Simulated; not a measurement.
All-electron atom: the ytterbium ion Yb3+ in [Xe] 4f13 (the NIST ground configuration). All-electron calculation, Dirac Kohn-Sham, SOGGA, spin-unpolarised, spherical densities, finite nucleus; open shells fill j = l - 1/2 first; Fermi nuclear charge, rms radius 5.3108 fm. Program: a radial shooting solver on a logarithmic mesh with Libxc functionals.

X-ray form factor f0, the Fourier transform of the density (f0(0) = 67):

sin(theta)/lambda (1/angstrom)  f0 (electrons)
0.05                                    66.412
0.1                                     64.730
0.15                                    62.179
0.2                                     59.057
0.25                                    55.659
0.3                                     52.228
0.4                                     45.844
0.5                                     40.420
0.6                                     35.880
0.8                                     28.727
1                                       23.527
1.25                                    19.222
1.5                                     16.551
2                                       13.057

Timing: the calculation behind this took 0.14 s of wall time on one thread of Arm Neoverse V2. The host was shared with other jobs.
